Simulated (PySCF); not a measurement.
How methods differ on the fine-structure interval of Fm(65+)

Fm(65+) [Ar] 3d10 4s2 4p5 [4p1/2^2 4p3/2^3, M_J = 3/2] → Fm(65+) [Ar] 3d10 4s2 4p5 [4p1/2^1 4p3/2^4, M_J = 1/2], as a difference of total energies. Computed with PySCF 2.14 in an even-tempered Gaussian basis (15 s from 12 bohr⁻², ratio 2.8; 14 p from 16 bohr⁻², ratio 2.8; 8 d from 29 bohr⁻², ratio 2.8; 4 f from 69 bohr⁻², ratio 3), with the two-component X2C-1e Hamiltonian. Correlated levels: [Ne] frozen; the 64 highest virtual spinors dropped. "Screened" scales the spin-orbit matrix elements by Boettger's factors to mimic the two-electron term; Breit and QED terms are absent.

```csv
method,fine-structure interval (cm⁻¹)
GHF (screened spin-orbit),3873700
GMP2 (screened spin-orbit),3871900
GHF (bare spin-orbit),3973800
```
